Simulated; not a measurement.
Reaction (ligand exchange at a B–O bond): `COB(C)O[SiH3]` + NH₃ → `COB(C)N` + `O[SiH3]`

Gas-phase electronic energies from the program, PBE0-D4/def2-TZVP geometries. CCSD(T)/CBS adds triple-zeta CCSD(T) − MP2 to the extrapolated MP2 energy (def2 sets, frozen cores). This one scheme is used for every species. Functionals use def2-TZVPP. Each species was taken in one conformer, which may not be the lowest.

```csv
level,ΔE (kJ/mol)
r2SCAN-D4,30.3
PBE0-D4,28.0
ωB97M-V,29.6
PBE,23.5
r2SCAN,29.1
SCS-MP2/def2-TZVPP,31.3
MP2/def2-QZVPP,30.2
CCSD/CBS(def2),31.6
```

**Question.** What does CCSD(T)/CBS give? (Estimate.)

**Answer.** Computed: +32.0 kJ/mol. The listed levels differ from it by -1.7, -4.0, -2.4, -8.5, -2.9, -0.7, -1.8, -0.4 kJ/mol.

Largest T1 diagnostic among the species: 0.012.

The D4 term adds +5.1 kJ/mol with B3LYP and +3.2 kJ/mol with PBE0; it sums over pairs of atoms, weighted by their polarisabilities, and B3LYP, whose exchange is more repulsive, gets the larger term.

B3LYP here is the variant with VWN-RPA as its local correlation; programs differ in this.

CCSD(T)/CBS has its own doubt, a few kJ/mol and more with outer-core shells, so smaller differences from it don't rank the levels.

Wall times of runs on species here (4 to 15 atoms): B97M-V/def2-TZVPP single point (2 runs), 1.2 to 3.5 s each on 2 threads; PBE0-D4/def2-TZVP relaxation (4 runs), 2.4 s to 2 min each on 2 threads, plus one NVIDIA H100 GPU for 2 of the runs. The processor was AMD EPYC 7R13 (where recorded). Some hosts and some GPUs were shared, so the times are rough. The program was a development build.
